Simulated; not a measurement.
Reading a saddle point

A first-order saddle point of C3H8BCl, closed shell, PBE0-D4/def2-TZVP, with one imaginary mode of 971i cm⁻¹:

B1  (-0.126, 1.123, 0.103)
C2  (0.560, -0.501, 0.166)
C3  (-0.308, -1.650, 0.644)
C4  (0.092, 1.862, -1.107)
H5  (-0.331, 0.155, -0.693)
Cl6  (-1.077, 1.506, 1.549)
H7  (1.255, -0.191, 0.954)
H8  (1.180, -0.766, -0.695)
H9  (-0.988, -1.995, -0.139)
H10  (-0.910, -1.347, 1.502)
H11  (0.312, -2.496, 0.945)
H12  (0.671, 1.454, -1.931)
H13  (-0.329, 2.845, -1.298)
(Å)

Program: an electronic-structure code. Basis: def2-TZVPP and def2-QZVPP. Cores are frozen in the correlated methods. Extrapolation: Hartree–Fock as exp(−7.88 √X), correlation as X^−2.97.

Problem. Which contacts change along the imaginary mode, and what lies on either side? (A judgement: the text doesn't fix the answer.)

Solution. The calculation gives: The step is C₃H₈BCl ([CH3][CH2][B]([CH3])[Cl]) → CH₂BCl ([CH2][B][Cl]) + C₂H₆ (CC), with the molecules in contact on both sides. Shortening one way: C2–H5; lengthening the same way: B1–C2, C4–H5.
```csv
pair,one side (Å),saddle (Å),other side (Å)
C2–H5,3.46,1.40,1.09
B1–C2,1.56,1.76,3.44
C4–H5,1.10,1.81,3.26
```

Problem. Which side is lower, and how far does the saddle lie above each? (To be estimated.)

Solution. Computed: The side with B1–C2, C4–H5 short is lower by 53.30 kcal/mol; the saddle lies 70.51 kcal/mol above it and 17.21 kcal/mol above the other (CCSD(T) at an estimated basis limit (MP2 extrapolated from triple and quadruple zeta, plus CCSD(T) − MP2 in triple zeta); electronic energies).

No T1 diagnostic of these runs exceeds 0.011. The restricted Hartree–Fock reference is unstable towards an unrestricted one at one or more of these structures.

Labels in which every atom is bracketed show which atoms are joined, not bond orders.

For scale, one of the runs: CCSD(T)/def2-TZVPP, 278 basis functions, launched by `dft run in.yaml --threads 8 --pin off --events-out ev --progress --plain --max-ram 19148MiB`. Hardware: 8 CPU threads of an AMD EPYC 9R45, shared host. Wall time 36 s; peak host memory 7.9 GiB.
